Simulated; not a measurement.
# Nudged elastic band run: C$_{2}$H$_{10}$OSi

Input:

```yaml
crystal:
  periodic: [false, false, false]
  atoms:
    - { symbol: Si, position_ang: [0.050827, 0.602783, 0.145448] }
    - { symbol: C, position_ang: [1.03812, -0.969169, 0.436765] }
    - { symbol: O, position_ang: [-0.433672, 0.736482, -1.44853] }
    - { symbol: C, position_ang: [-1.342017, -0.116154, -2.099233] }
    - { symbol: H, position_ang: [0.885738, 1.804044, 0.40877] }
    - { symbol: H, position_ang: [-1.152234, 0.618849, 1.040415] }
    - { symbol: H, position_ang: [1.320647, 0.929739, 3.499953] }
    - { symbol: H, position_ang: [0.684913, 1.335461, 3.397136] }
    - { symbol: H, position_ang: [1.397842, -1.016078, 1.478218] }
    - { symbol: H, position_ang: [1.915808, -1.007775, -0.229494] }
    - { symbol: H, position_ang: [0.428713, -1.869321, 0.253202] }
    - { symbol: H, position_ang: [-0.949819, -1.146635, -2.20127] }
    - { symbol: H, position_ang: [-1.532255, 0.272765, -3.112442] }
    - { symbol: H, position_ang: [-2.312811, -0.174789, -1.569239] }
basis:
  gaussian: { orbitals: def2-SVP }
hamiltonian:
  xc: b3lyp
  dispersion: d4
neb:
  order_check: false
  images: 6
  f_tol: 0.05
  max_iterations: 60
  climbing: false
  final_atoms:
    - { symbol: Si, position_ang: [-0.49668549, 1.75359373, 0.21636366] }
    - { symbol: C, position_ang: [1.73409217, -1.40990888, 1.06170965] }
    - { symbol: O, position_ang: [-0.31245649, 0.60093912, -0.97633349] }
    - { symbol: C, position_ang: [-1.34830856, -0.22417536, -1.45774236] }
    - { symbol: H, position_ang: [0.84643662, 2.34396147, 0.44264569] }
    - { symbol: H, position_ang: [-1.45356972, 2.81673368, -0.22039779] }
    - { symbol: H, position_ang: [1.50629237, -0.86134532, 1.98775491] }
    - { symbol: H, position_ang: [-1.02127516, 1.14379736, 1.47718919] }
    - { symbol: H, position_ang: [1.30295375, -2.41986831, 1.12455178] }
    - { symbol: H, position_ang: [2.8250322, -1.48623577, 0.94341041] }
    - { symbol: H, position_ang: [1.30351133, -0.87616882, 0.20288492] }
    - { symbol: H, position_ang: [-0.93602085, -0.89400729, -2.22949762] }
    - { symbol: H, position_ang: [-2.16615216, 0.3649128, -1.9165802] }
    - { symbol: H, position_ang: [-1.78405, -0.85202641, -0.65625976] }
  initial_path:
    images:
      - { positions_ang: [[0.050827, 0.602783, 0.145448], [1.03812, -0.969169, 0.436765], [-0.433672, 0.736482, -1.44853], [-1.342017, -0.116154, -2.099233], [0.885738, 1.804044, 0.40877], [-1.152234, 0.618849, 1.040415], [1.320647, 0.929739, 3.499953], [0.684913, 1.335461, 3.397136], [1.397842, -1.016078, 1.478218], [1.915808, -1.007775, -0.229494], [0.428713, -1.869321, 0.253202], [-0.949819, -1.146635, -2.20127], [-1.532255, 0.272765, -3.112442], [-2.312811, -0.174789, -1.569239]] }
      - { positions_ang: [[0.03983768, 0.67346526, 0.20880217], [1.07622368, -0.94593743, 0.58515671], [-0.42078215, 0.72809225, -1.38128668], [-1.34762081, -0.09367464, -2.03639366], [0.90298153, 1.83424568, 0.3178123], [-1.17659609, 0.62283502, 1.04915594], [1.22058443, 0.72385913, 3.01798254], [0.67361648, 1.26274192, 3.03296308], [1.22266694, -1.16153735, 1.55634661], [2.01022932, -0.93228805, 0.14098636], [0.61157499, -1.7612423, 0.19490809], [-0.94422191, -1.09757344, -2.21306179], [-1.58699832, 0.34956281, -3.00371746], [-2.28169577, -0.20234687, -1.46995522]] }
      - { positions_ang: [[0.02884836, 0.74414753, 0.27215633], [1.11432735, -0.92270585, 0.73354841], [-0.4078923, 0.71970251, -1.31404335], [-1.35322462, -0.07119527, -1.97355431], [0.92022507, 1.86444735, 0.22685459], [-1.20095819, 0.62682104, 1.05789689], [1.12052186, 0.51797926, 2.53601209], [0.66231997, 1.19002283, 2.66879016], [1.04749188, -1.30699669, 1.63447522], [2.10465065, -0.8568011, 0.51146672], [0.79443699, -1.6531636, 0.13661418], [-0.93862482, -1.04851187, -2.22485358], [-1.64174165, 0.42636061, -2.89499292], [-2.25058054, -0.22990475, -1.37067144]] }
      - { positions_ang: [[0.01785903, 0.81482979, 0.3355105], [1.15243103, -0.89947428, 0.88194012], [-0.39500245, 0.71131276, -1.24680003], [-1.35882843, -0.04871591, -1.91071497], [0.9374686, 1.89464903, 0.13589689], [-1.22532028, 0.63080706, 1.06663783], [1.02045928, 0.31209939, 2.05404163], [0.65102345, 1.11730375, 2.30461723], [0.87231682, -1.45245604, 1.71260383], [2.19907197, -0.78131415, 0.88194709], [0.97729898, -1.5450849, 0.07832027], [-0.93302773, -0.99945031, -2.23664537], [-1.69648497, 0.50315842, -2.78626838], [-2.21946531, -0.25746262, -1.27138766]] }
      - { positions_ang: [[-0.06035704, 0.97923132, 0.3456413], [1.25185563, -0.96243712, 0.97121793], [-0.37768595, 0.6919495, -1.17934338], [-1.35972722, -0.06414753, -1.81907345], [0.93185412, 1.9717801, 0.14073628], [-1.26836824, 0.94479059, 0.88652172], [1.04698005, 0.0562302, 1.83801334], [0.40728228, 1.08992323, 2.03033912], [0.85876136, -1.65299751, 1.66208009], [2.32896114, -0.84966569, 1.04950486], [1.10227017, -1.40320601, 0.07113211], [-0.93105657, -0.96336064, -2.24067788], [-1.78704171, 0.51632239, -2.61543097], [-2.14392802, -0.35421082, -1.14096206]] }
      - { positions_ang: [[-0.20579985, 1.23735212, 0.30254876], [1.41260114, -1.11159437, 1.00138183], [-0.3559428, 0.6616127, -1.11167342], [-1.355921, -0.11749014, -1.69862975], [0.90338162, 2.09584056, 0.24137275], [-1.33010207, 1.56877162, 0.51754855], [1.20008415, -0.2496283, 1.8879272], [-0.06890353, 1.10788128, 1.84595581], [1.00682549, -1.90862111, 1.48290398], [2.49431816, -1.06185571, 1.01414004], [1.16935056, -1.22752695, 0.11504972], [-0.93271133, -0.94024286, -2.23695113], [-1.91341186, 0.46585253, -2.38248072], [-2.02396868, -0.52014935, -0.97939463]] }
      - { positions_ang: [[-0.35124267, 1.49547293, 0.25945621], [1.57334665, -1.26075163, 1.03154574], [-0.33419964, 0.63127591, -1.04400345], [-1.35211478, -0.17083275, -1.57818605], [0.87490912, 2.21990101, 0.34200922], [-1.39183589, 2.19275265, 0.14857538], [1.35318826, -0.55548681, 1.93784106], [-0.54508935, 1.12583932, 1.6615725], [1.15488962, -2.16424471, 1.30372788], [2.65967518, -1.27404574, 0.97877523], [1.23643094, -1.05184788, 0.15896732], [-0.93436609, -0.91712508, -2.23322437], [-2.03978201, 0.41538266, -2.14953046], [-1.90400934, -0.68608788, -0.81782719]] }
      - { positions_ang: [[-0.49668549, 1.75359373, 0.21636366], [1.73409217, -1.40990888, 1.06170965], [-0.31245649, 0.60093912, -0.97633349], [-1.34830856, -0.22417536, -1.45774236], [0.84643662, 2.34396147, 0.44264569], [-1.45356972, 2.81673368, -0.22039779], [1.50629237, -0.86134532, 1.98775491], [-1.02127516, 1.14379736, 1.47718919], [1.30295375, -2.41986831, 1.12455178], [2.8250322, -1.48623577, 0.94341041], [1.30351133, -0.87616882, 0.20288492], [-0.93602085, -0.89400729, -2.22949762], [-2.16615216, 0.3649128, -1.9165802], [-1.78405, -0.85202641, -0.65625976]] }
```

Launched with:

```bash
$ dft run input.yaml --threads 2 --pin off --max-ram 3072MiB --backend cpu --events-out ev --progress --plain --runs-dir out
```

Output, in part (warnings, iteration lines, the closing report on the highest movable image, with atoms numbered from 0):

```
NEB end point (image 0): max|allowed force component| = 2.429e-2 eV/Å (the criterion of neb.relax_end_points is 1.000e-2)
NEB end point (image 7): max|allowed force component| = 2.267e-2 eV/Å (the criterion of neb.relax_end_points is 1.000e-2)
NEB iter   1: max|band force component| = 1.065e1 eV/Å  barrier→ = 4.7892 eV  barrier← = 5.1441 eV  Δτ_max = 0.2000 Å  (189 SCF iters)
NEB iter   2: max|band force component| = 4.403e0 eV/Å  barrier→ = 3.1342 eV  barrier← = 3.4891 eV  Δτ_max = 0.2000 Å  (159 SCF iters)
NEB iter   3: max|band force component| = 1.897e0 eV/Å  barrier→ = 2.2339 eV  barrier← = 2.5889 eV  Δτ_max = 0.2000 Å  (152 SCF iters)
NEB iter   4: max|band force component| = 1.602e0 eV/Å  barrier→ = 1.7525 eV  barrier← = 2.1074 eV  Δτ_max = 0.1999 Å  (151 SCF iters)
NEB iter   5: max|band force component| = 1.747e0 eV/Å  barrier→ = 1.7052 eV  barrier← = 2.0601 eV  Δτ_max = 0.1017 Å  (147 SCF iters)
NEB iter   6: max|band force component| = 7.107e-1 eV/Å  barrier→ = 1.3867 eV  barrier← = 1.7416 eV  Δτ_max = 0.2000 Å  (141 SCF iters)
NEB iter   7: max|band force component| = 3.574e-1 eV/Å  barrier→ = 1.6773 eV  barrier← = 2.0323 eV  Δτ_max = 0.1960 Å  (145 SCF iters)
NEB iter   8: max|band force component| = 4.416e-1 eV/Å  barrier→ = 1.4851 eV  barrier← = 1.8401 eV  Δτ_max = 0.0998 Å  (139 SCF iters)
NEB iter   9: max|band force component| = 2.573e-1 eV/Å  barrier→ = 1.6188 eV  barrier← = 1.9737 eV  Δτ_max = 0.0996 Å  (143 SCF iters)
NEB iter  10: max|band force component| = 2.035e-1 eV/Å  barrier→ = 1.5577 eV  barrier← = 1.9126 eV  Δτ_max = 0.0503 Å  (140 SCF iters)
NEB iter  11: max|band force component| = 1.589e-1 eV/Å  barrier→ = 1.5228 eV  barrier← = 1.8777 eV  Δτ_max = 0.0500 Å  (138 SCF iters)
NEB iter  12: max|band force component| = 1.038e-1 eV/Å  barrier→ = 1.4670 eV  barrier← = 1.8219 eV  Δτ_max = 0.0499 Å  (139 SCF iters)
NEB iter  13: max|band force component| = 1.224e-1 eV/Å  barrier→ = 1.4056 eV  barrier← = 1.7605 eV  Δτ_max = 0.0250 Å  (139 SCF iters)
NEB iter  14: max|band force component| = 1.077e-1 eV/Å  barrier→ = 1.3617 eV  barrier← = 1.7166 eV  Δτ_max = 0.0250 Å  (143 SCF iters)
NEB iter  15: max|band force component| = 1.278e-1 eV/Å  barrier→ = 1.3189 eV  barrier← = 1.6739 eV  Δτ_max = 0.0250 Å  (143 SCF iters)
NEB iter  16: max|band force component| = 1.329e-1 eV/Å  barrier→ = 1.2877 eV  barrier← = 1.6427 eV  Δτ_max = 0.0500 Å  (142 SCF iters)
NEB iter  17: max|band force component| = 1.776e-1 eV/Å  barrier→ = 1.2948 eV  barrier← = 1.6498 eV  Δτ_max = 0.0250 Å  (137 SCF iters)
NEB iter  18: max|band force component| = 1.171e-1 eV/Å  barrier→ = 1.2936 eV  barrier← = 1.6485 eV  Δτ_max = 0.0250 Å  (135 SCF iters)
NEB iter  19: max|band force component| = 6.566e-2 eV/Å  barrier→ = 1.3095 eV  barrier← = 1.6644 eV  Δτ_max = 0.0500 Å  (139 SCF iters)
NEB iter  20: max|band force component| = 9.026e-2 eV/Å  barrier→ = 1.2538 eV  barrier← = 1.6087 eV  Δτ_max = 0.0250 Å  (134 SCF iters)
NEB iter  21: max|band force component| = 7.694e-2 eV/Å  barrier→ = 1.2464 eV  barrier← = 1.6014 eV  Δτ_max = 0.0250 Å  (141 SCF iters)
NEB iter  22: max|band force component| = 6.427e-2 eV/Å  barrier→ = 1.2410 eV  barrier← = 1.5959 eV  Δτ_max = 0.0250 Å  (136 SCF iters)
NEB iter  23: max|band force component| = 5.171e-2 eV/Å  barrier→ = 1.2252 eV  barrier← = 1.5802 eV  Δτ_max = 0.0251 Å  (136 SCF iters)
NEB iter  24: max|band force component| = 5.579e-2 eV/Å  barrier→ = 1.2141 eV  barrier← = 1.5690 eV  Δτ_max = 0.0125 Å  (134 SCF iters)
NEB iter  25: max|band force component| = 4.714e-2 eV/Å  barrier→ = 1.2086 eV  barrier← = 1.5635 eV  Δτ_max = 0.0000 Å  (270 SCF iters)
Total energy: -12156.16918197 eV, -446.7309776901 hartree
Atom 0 at    -0.094073     1.364825     0.523520 Å, force    -0.263925     0.565109     0.132498 eV/Å
Atom 1 at     1.220497    -1.053242     0.803386 Å, force     0.213475    -0.340979     0.285702 eV/Å
Atom 2 at    -0.240001     0.600771    -0.981631 Å, force     0.177886    -0.030354     0.315854 eV/Å
Atom 3 at    -1.203939    -0.261913    -1.548561 Å, force     0.102025     0.040693     0.163764 eV/Å
Atom 4 at     0.566785     2.595401     0.056694 Å, force    -0.379356     0.567493    -0.206023 eV/Å
Atom 5 at    -1.430734     1.140233     1.137048 Å, force    -0.378262     0.408360    -0.156794 eV/Å
Atom 6 at     1.026045    -0.150431     1.420570 Å, force     0.084387    -0.766934    -0.633779 eV/Å
Atom 7 at     0.692536     1.313224     1.859298 Å, force    -0.257849     0.060786    -0.587429 eV/Å
Atom 8 at     0.297604    -1.610378     0.589825 Å, force     0.081760    -0.073105     0.141776 eV/Å
Atom 9 at     1.875556    -1.603321     1.478613 Å, force     0.269105    -0.640902    -0.046077 eV/Å
Atom 10 at     1.725806    -0.817335    -0.143778 Å, force     0.045981     0.032872     0.165152 eV/Å
Atom 11 at    -0.771812    -1.253512    -1.779496 Å, force     0.059321     0.031359     0.141664 eV/Å
Atom 12 at    -1.571842     0.149978    -2.509534 Å, force     0.166598     0.114409     0.158338 eV/Å
Atom 13 at    -2.092627    -0.414097    -0.906255 Å, force     0.078855     0.031193     0.125354 eV/Å
Dipole moment:    -0.143645    -0.227059    -0.025479 e Å
```

It converged. The profile has 2 maxima (images 1, 4) with wells between them (image 2): this band takes more than one step, which may be the mechanism or a detour left from its start path. Neighbouring images differ by up to 1.5 eV, so the band resolves the path poorly. No image climbed, so the highest image needn't sit at the top of the path. A band with more images between the same ends climbed to 2.70 eV, so this one has probably stepped over the top. The orbitals stay closed-shell, which can raise the energy where a bond breaks towards radicals; this wasn't checked here.

Final band (atoms are numbered from 1 in the order of the input):

```
image  path coordinate (Å)  energy (kJ/mol)  Si1–C2 (Å)  H7–H8 (Å)  Si1–H8 (Å)
    0                 0.00              0.0        1.88       0.76        3.39
    1                 1.76              5.7        1.89       0.76        3.27
    2                 3.52              0.0        1.88       0.76        3.31
    3                 5.28             53.8        1.94       0.77        2.32
    4                 7.05            116.6        2.77       1.56        1.55
    5                 8.81            -25.5        3.71       2.19        1.49
    6                10.57            -31.9        3.91       2.84        1.49
    7                12.34            -34.2        3.96       3.27        1.50
```

Run time: 6.6 min on 2 threads of Arm Neoverse V1 (shared host), peak memory 0.23 GiB.
